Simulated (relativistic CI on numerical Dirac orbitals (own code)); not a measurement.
## Slater and spin-orbit integrals, U37+

These numbers are calculated, not measured: Dirac-Coulomb-Breit CI, orbitals from a KLI potential per configuration, model QED (radiative potential, 1s self-energy scaled to tabulated hydrogen-like ionisation energies), unscaled Slater integrals (own radial code, finite nucleus).

Slater integrals F^k, G^k are unscaled and averaged over j, outside the closed core [Ar] 3d10; ζ comes from projecting the Hamiltonian with its Breit term on Σ l·s of the shell.

- 4s²4p⁶4d¹⁰4f⁹: F^2(4f,4f) = 327190, F^4(4f,4f) = 213410, F^6(4f,4f) = 156100, ζ(4f) = 29036 cm⁻¹; <r>(4f) = 0.321, <r^2>(4f) = 0.118 (bohr units).
- 4s²4p⁶4d⁹4f¹⁰: ζ(4d) = 151810, F^2(4f,4f) = 326720, F^4(4f,4f) = 213080, F^6(4f,4f) = 155860, F^2(4d,4f) = 296540, F^4(4d,4f) = 192720, G^1(4d,4f) = 310900, G^3(4d,4f) = 211910, G^5(4d,4f) = 154930, ζ(4f) = 28834 cm⁻¹; <r>(4d) = 0.3382, <r^2>(4d) = 0.131, <r>(4f) = 0.3214, <r^2>(4f) = 0.1183 (bohr units).
- 4s²4p⁶4d¹⁰4f⁷5s²: F^2(4f,4f) = 332370, F^4(4f,4f) = 217010, F^6(4f,4f) = 158810, ζ(4f) = 30046 cm⁻¹; <r>(4f) = 0.3168, <r^2>(4f) = 0.1148 (bohr units).

Averages of the first 7 configurations, taken without configuration mixing, which lowers the lowest level and can move excited configurations by several eV; other configurations of the list can lie among them:

```tsv
Configuration	Parity	States	Average energy above the lowest level (eV)
4s²4p⁶4d¹⁰4f⁹	odd	2002	39.8
4s²4p⁶4d⁹4f¹⁰	even	10010	399.6
4s²4p⁶4d¹⁰4f⁷5s²	odd	3432	568.9
4s²4p⁵4d¹⁰4f¹⁰	odd	6006	775.5
4s4p⁶4d¹⁰4f¹⁰	even	2002	1106.9
4p⁶4d¹⁰4f¹¹	odd	364	2177.4
4p⁶4d¹⁰4f¹⁰5s	even	2002	2436.7
```

Timing: the run behind this needed 0.99 s of wall time on one thread (processor not recorded).
